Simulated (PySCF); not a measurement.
**Spectroscopy problems**

- shieldings: GIAO PBE0/pcSseg-1
- coordinates at the GFN2-xTB level
- code: PySCF 2.14
- equivalent nuclei averaged, a single conformation, gas phase, non-relativistic

Chemical shifts δ = σref − σ; TMS for 1H (σ = 31.72 ppm), 13C (σ = 186.93 ppm), all at this level. Splittings of carbon signals by F and P are missing where no couplings were computed. Where no couplings were computed, multiplicities follow the n + 1 count of equivalent neighbours, and m marks all less simple cases (inequivalent or close neighbours, rings, F or P nearby). Shifts are as computed. Against solution values, carbons near 30 ppm lie about +3 ppm off and those near 130 ppm about +5 ppm. Of 1211 compounds with measured shifts, 218 miss one by over three times the rms of a fit or turn the order of signals round; such compounds aren't used in these exercises. OH and NH positions are gas-phase values without hydrogen bonding to other molecules.

Task: C₂H₁₁NOSi₃. 1H NMR (300 MHz, computed): δ 5.79 (m, 1H), 5.55 (m, 1H), 4.17 (m, 1H), 4.04 (m, 1H), 3.72 (m, 1H), 3.61 (m, 1H), 1.27 (br s, 1H), 0.17 (m, 3H), -0.31 (br s, 1H). 13C{1H} NMR (computed): δ 54.9 (CH2), -10.7 (CH3). Give a structure.

Result: `[Si@@]1([SiH2]C)(O)CN[SiH2]1`. The formula gives 1 degree of unsaturation (1 ring in the answer). 2 carbon signals for 2 carbons: no two carbons are equivalent. Carbon types of the structure: 1 × CH2, 1 × CH3, leaving 6 H on heteroatoms. δC 54.9: sp3 CH2 bonded to N and Si; pulled downfield by the heteroatom. δH 1.27: hydrogen on an oxygen bonded to Si; labile proton, position sensitive to the medium. δH 0.17: hydrogen on a methyl carbon bonded to Si; an electropositive neighbour shields it, as in TMS itself. δH -0.31: hydrogen on a nitrogen bonded to C, Si, in a 4-membered ring; exchangeable, gas-phase position.

The shifts were computed for this structure.

Task: C₆H₄FN₂P. 1H NMR (600 MHz, computed): δ 9.02 (m, 1H), 3.13 (m, 3H). 13C{1H} NMR (computed): δ 201.2 (C), 166.1 (C), 144.5 (CH), 143.5 (C), 118.5 (C), 31.6 (CH3). Identify the compound.

Result: `Cc1ncc(F)c(C#N)p1`. 6 carbon signals for 6 carbons: no two carbons are equivalent. Carbon types of the structure: 4 × C, 1 × CH, 1 × CH3, which accounts for all hydrogens. δC 166.1: aromatic carbon bearing fluorine; the electronegative substituent deshields the carbon that carries it. δC 144.5: aromatic CH next to a ring nitrogen; the adjacent pyridine-type nitrogen withdraws density from it. δC 118.5: nitrile carbon; typical of a nitrile. δH 9.02: hydrogen on an aromatic CH next to a ring nitrogen; ring current plus the neighbouring ring nitrogen.

The data come from this structure; uniqueness wasn't tested.

Of two timed runs behind this (PBE0/pcSseg-1 NMR shielding; inputs of 14 to 18 atoms), the shorter took 35 s of wall time and the longer 50 s, on one thread of Arm Neoverse N1 or Arm Neoverse V1. The hosts were shared with other jobs, which can slow a run.
